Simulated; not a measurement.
An input meant for GaCl2(CCH) (C2HCl2Ga) (charge 0, singlet; with a point charge).

```yaml
crystal:
  periodic: [false, false, false]
  atoms:
    - {symbol: Ga, position_ang: [0.718876, 0.901805, 0.186914]}
    - {symbol: Cl, position_ang: [2.687578, 1.094479, 0.002301]}
    - {symbol: Cl, position_ang: [-0.564084, 2.778410, -0.002454]}
    - {symbol: C, position_ang: [-0.430262, -0.657351, -0.187544]}
    - {symbol: C, position_ang: [-0.905558, -1.520824, -0.095192]}
    - {symbol: H, position_ang: [-1.390442, -2.554644, -0.031843]}
basis:
  gaussian: {orbitals: pcseg-2, point_charges: [{charge: 2.00, position_ang: [6.342, 0.514, 0.672]}]}
hamiltonian: {xc: {name: PBE0}}
relax: {f_tol: 0.001, max_steps: 3}
output: {forces: true}
```

```sh
$ dft run in.yaml --threads 2 --pin off --events-out ev --progress --plain --max-ram 20480MiB --backend cuda --devices 0, --max-vram 18GiB
```

(1) Predict how the program answers.

## Answers

(1) The SCF steps converged, but the relaxation ran out of steps. The relaxation is allowed too few steps for its threshold.
```
Functional definition: PBE0
1322 factors; their error is unknown
mean field evaluation 1: about -79483.7565 eV, gradient 7.4e1 eV
mean field evaluation 2: about -79434.7142 eV, gradient 1.4e2 eV
mean field evaluation 4: about -79495.2979 eV, gradient 1.2e1 eV
mean field evaluation 8: about -79495.5914 eV, gradient 1.1e-1 eV
mean field evaluation 16: about -79496.0091 eV, gradient 4.5e-4 eV
mean field -79496.00909383 eV, -2921.4244498680 hartree, gradient 4.3e-5 eV, S^2 0.000000; 0 other end points of the search recorded, 0 dependent functions left out
reference -79496.00912804 eV, -2921.4244511253 hartree; 39, 39 occupied and 146, 146 virtual orbitals, 1322 factors
relax step   1: F+E_penalty+E_count = -79496.00909383 eV  Δ(F+E_penalty+E_count) = +0.000e0 eV  max|allowed force component| = 4.004e1 eV/Å  Δτ_max = 0.0000 Å  (30 SCF iters, accepted)
1322 factors; their error is unknown
mean field -79500.90987644 eV, -2921.6045503070 hartree, gradient 2.2e-5 eV, S^2 0.000000; 0 other end points of the search recorded, 0 dependent functions left out
reference -79500.90990974 eV, -2921.6045515309 hartree; 39, 39 occupied and 146, 146 virtual orbitals, 1322 factors
relax step   2: F+E_penalty+E_count = -79500.90987644 eV  Δ(F+E_penalty+E_count) = -4.901e0 eV  max|allowed force component| = 3.118e0 eV/Å  Δτ_max = 0.1940 Å  (37 SCF iters, accepted)
1322 factors; their error is unknown
mean field evaluation 32: about -79501.2213 eV, gradient 2.9e-3 eV
mean field -79501.22134622 eV, -2921.6159966103 hartree, gradient 1.3e-5 eV, S^2 0.000000; 0 other end points of the search recorded, 0 dependent functions left out
reference -79501.22137926 eV, -2921.6159978246 hartree; 39, 39 occupied and 146, 146 virtual orbitals, 1322 factors
relax step   3: F+E_penalty+E_count = -79501.22134622 eV  Δ(F+E_penalty+E_count) = -3.115e-1 eV  max|allowed force component| = 1.404e0 eV/Å  Δτ_max = 0.1944 Å  (33 SCF iters, accepted)
Error: geometry relaxation did not converge after 3 steps: max|allowed force component| = 1.40e0 eV/Å (threshold 1.0e-3). Raise `relax.max_steps` over both its present limit and 3, loosen `relax.f_tol`, or start from a geometry closer to equilibrium. Where this run's directory can be resumed (`checkpoint.write`), a resume goes on for up to `relax.max_steps` more
```
